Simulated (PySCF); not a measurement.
Work out the structure from these simulated measurements.

Elements present: C, H and N. Monoisotopic mass: 159.0796 u.

| Item | Value |
| --- | --- |
| 13C NMR | chemical shifts (computed TMS as zero) by class: 150.3 (1 C), 143.7 (1 C), 139.7 (1 C), 134.5 (2 C), 132.3 (1 C), 123.4 (2 C), 13.3 (1 C) ppm [GIAO PBE0/pcSseg-1] |
| 1H NMR | chemical shifts (computed TMS as zero) by class: 8.67 (2 H), 7.74 (2 H), 7.61 (1 H), 7.51 (1 H), 2.61 (3 H) ppm [GIAO PBE0/pcSseg-1] |
| Dipole | 0.81 D [PBE0/pcSseg-1] |
| Rotational structure | rotational constants A, B, C: 3.031, 0.557, 0.472 GHz [GFN2-xTB] |
| NMR, other nuclei | isotropic shieldings of nuclei other than C and H, by class: -87 (1 N), -81 (1 N), -17 (1 N) ppm [GIAO PBE0/pcSseg-1] |

Gas-phase values; electronic properties from PySCF, density fitting. Levels stand in brackets. Geometry: GFN2-xTB, one conformer, isolated molecule. GFN2-xTB frequencies show an imaginary mode (39i cm⁻¹), so this geometry is no minimum at that level. NMR classes are plain means over equivalent atoms (diastereotopic ones count apart unless rotation or inversion swaps them), as if these changed places fast.

Task: Which formula fits the mass and the elements?

Result: C9H9N3 (calculated 159.0796). No other formula that holds each of these elements comes within 0.0003 u with a fitting electron parity and a possible valence count.

Task: Propose a structure and show how it fits.

Result: Numbering: `[CH3:1][c:2]1[cH:3][n:4][n:5](-[c:6]2[cH:7][cH:8][cH:9][cH:10][cH:11]2)[n:12]1`. Its formula, C9H9N3, gives 7 degrees of unsaturation: 2 rings and 5 π bonds in the structure found (Kekulé form). 9 carbons fall into 7 classes; from least to most shielded: substituted aromatic carbon [C2] (150.3 ppm), aromatic carbon bearing nitrogen [C6] (143.7 ppm), aromatic CH next to a ring nitrogen [C3] (139.7 ppm), aromatic CH carbon [C8/C10] (134.5 ppm, 2 C), aromatic CH carbon [C9] (132.3 ppm), aromatic CH carbon [C7/C11] (123.4 ppm, 2 C), benzylic-type carbon [C1] (13.3 ppm). Hydrogen classes from least to most shielded: 2 H on the ortho carbons, C7/C11 (8.67 ppm), 2 H on the meta carbons, C8/C10 (7.74 ppm), 1 H on an aromatic CH next to a ring nitrogen, C3 (7.61 ppm), 1 H on the para carbon, C9 (7.51 ppm), 3 H on a benzylic-type carbon, C1 (2.61 ppm). The other shieldings belong to: -87 ppm, pyridine-type nitrogen [N4]; -81 ppm, pyridine-type nitrogen [N12]; -17 ppm, pyrrole-type nitrogen [N5]. By its constants the optimised geometry is an asymmetric top. Structure: `CC1=NN(C2=CC=CC=C2)N=C1`. Computed isomers that give other values at the same levels: `Cc1cccc(-n2cnnc2)c1` (13C chemical shifts (computed TMS as zero) by class: 146.9 (1 C), 143.3 (2 C), 140.8 (1 C), 135.9 (1 C), 133.7 (1 C), 126.6 (1 C), 122.7 (1 C), 24.1 (1 C) ppm); `Cn1cnnc1-c1ccccc1` (13C chemical shifts (computed TMS as zero) by class: 158.7 (1 C), 148.1 (1 C), 134.6 (1 C), 134.5 (2 C), 134.1 (2 C), 133.5 (1 C), 32.5 (1 C) ppm); `C=Cn1nc2cccc(C)c2n1` (13C chemical shifts (computed TMS as zero) by class: 150.1 (1 C), 150.1 (1 C), 141.2 (1 C), 136.1 (1 C), 132.9 (1 C), 131.3 (1 C), 120.6 (1 C), 115.4 (1 C), 17.3 (1 C) ppm). The assignments are read from this structure; whether some other isomer fits the data as well wasn't checked.

Conformer computed: `[CH3:1][c:2]1[cH:3][n:4][n:5](-[c:6]2[cH:7][cH:8][cH:9][cH:10][cH:11]2)[n:12]1`: N4–N5–C6–C7 0°.

Cost: 4 timed runs behind this (PBE0/pcSseg-1 NMR shielding; inputs of 21 atoms) needed 46 s to 2.5 min of wall time each, on one thread (processor not recorded).
